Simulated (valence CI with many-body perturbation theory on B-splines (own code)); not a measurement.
## Questions on Mt⁹⁵⁺

Computed by configuration interaction combined with many-body perturbation theory (CI+MBPT): four valence electrons over a frozen Dirac-Fock core [Ne], a basis of 11 s, 11 p, 9 d, 7 f, 5 g, 2 h, 1 i functions for each j, with the one-electron correlation potential Σ1, the two-electron term Σ2, the three-electron term Σ3, Breit, model QED; selected CI, second order for the rest (own B-spline code, finite nucleus).

The last digits are not significant, and no measured levels were compared; by estimate large intervals hold to a few tenths of a per cent, small ones and those within an open d or f shell to about a per cent.

Levels are named by their leading jj configuration (3d3/2^4 stands for four electrons in 3d with j = 3/2), which in mixed levels can hold well under half, so a name can repeat and another be missing.

Rates and lifetimes use the calculated energies. Strong lines usually hold to 10 to 20 %, long lifetimes can be off by a factor of two.

Problem. What is the ground level?

Solution. (3s^2 3p1/2^2) J=0, composition 67 % 3s2 3p2 3P + 33 % 3s2 3p2 1S.

Problem. How well does LS coupling describe the low levels?

Solution. Among the lowest 20 levels the leading LS term, summed over configurations, holds 58 % on average. For single configurations the figures are 53 % in LS and 91 % in jj coupling. Terms mix most in the J = 2 level at 277.68 Ry, where the leading one holds 27 %.

Problem. What are the static dipole polarisabilities of the lowest levels?

Solution. (3s^2 3p1/2^2) J=0 0.000179 bohr³, of which the core gives 7.10e-06.

Problem. Name the longest-lived excited levels whose lifetime is computed, and their main decay.

Solution. (3s^2 3p1/2 3p3/2) J=2 at 188.57 Ry lives 93.1 ps, mostly by E2 to (3s^2 3p1/2^2) J=0; (3s^2 3p1/2 3d3/2) J=2 at 214.12 Ry lives 30.6 ps, mostly by E1 to (3s^2 3p1/2 3p3/2) J=2.

Problem. What is the ionisation energy?

Solution. 17916 eV; NIST lists 17900 ± 400 eV (theoretical).

Problem. Where does the other parity begin?

Solution. At (3s 3p1/2^2 3p3/2) J=2, 211.35 Ry.

Timing: the run behind this needed 3.5 min of wall time on one thread of Arm Neoverse V1. The host was shared with other jobs, which can slow a run.
